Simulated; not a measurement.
Fm VI, configuration [Rn] 5f9 (the NIST ground configuration).

All-electron calculation, Dirac Kohn-Sham, PBE, spin-unpolarised, spherical densities, point nucleus; open shells are shared between the two j in proportion to 2j + 1. Program: a radial shooting solver on a logarithmic mesh with Libxc functionals.

Energy parts (hartree):
| part | energy |
|---|---|
| total | -34917.7214 |
| kinetic | 45294.8275 |
| electron-nucleus | -92275.2507 |
| Hartree | 12621.7559 |
| exchange-correlation | -559.0540 |

Orbitals (lengths in bohr, moments of r in powers of bohr):
orbital	occ.	eigenvalue (hartree)	<1/r>	<r>	small-component weight
1s1/2	2	-5241.743	145.0	0.01196	1.56e-01
2s1/2	2	-1013.326	37.36	0.04936	3.74e-02
2p1/2	2	-979.0700	37.16	0.03949	3.75e-02
2p3/2	4	-763.8598	25.12	0.05089	3.05e-02
3s1/2	2	-264.2089	13.41	0.1292	1.30e-02
3p1/2	2	-248.7687	13.27	0.1208	1.29e-02
3p3/2	4	-198.0931	10.07	0.1412	1.08e-02
3d3/2	4	-174.7399	9.976	0.1211	1.07e-02
3d5/2	6	-165.0253	9.395	0.1270	1.03e-02
4s1/2	2	-72.27476	5.744	0.2787	4.87e-03
4p1/2	2	-65.17678	5.619	0.2759	4.76e-03
4p3/2	4	-51.41669	4.524	0.3147	3.96e-03
4d3/2	4	-40.47741	4.352	0.3084	3.74e-03
4d5/2	6	-38.03992	4.147	0.3195	3.55e-03
4f5/2	6	-23.62847	3.909	0.3022	3.21e-03
4f7/2	8	-22.95126	3.832	0.3074	3.14e-03
5s1/2	2	-18.51027	2.607	0.5661	1.69e-03
5p1/2	2	-15.59185	2.490	0.5833	1.59e-03
5p3/2	4	-12.01359	2.074	0.6637	1.29e-03
5d3/2	4	-7.79608	1.860	0.7229	1.07e-03
5d5/2	6	-7.26224	1.779	0.7496	1.01e-03
6s1/2	2	-4.47121	1.124	1.207	4.46e-04
6p1/2	2	-3.54839	1.017	1.316	3.73e-04
6p3/2	4	-2.88821	0.8512	1.522	2.81e-04
5f5/2	3.85714	-2.58371	1.330	0.9831	5.99e-04
5f7/2	5.14286	-2.49835	1.299	1.005	5.75e-04

The highest occupied level is 5f7/2 at -67.984 eV. For comparison, the ionisation energy in NIST's Atomic Spectra Database is 74 eV (theoretical). In exact Kohn-Sham theory the highest level is minus the ionisation energy, but local and semilocal functionals leave it too shallow, through self-interaction and a potential that decays too fast; potentials with the right tail come closer. Summed over all electrons, <r^2> = 41.47 bohr^2, which gives a Langevin (diamagnetic) susceptibility term of -32.8 x 10^-6 cm^3/mol. The density falls to 0.001 e/bohr^3 at r = 3.05 bohr.

Beside tabulated values, note that spin-unpolarised runs miss the spin-polarisation part of the exchange energy of open shells.

Timing: the run behind this took 0.21 s on one thread (processor not recorded).
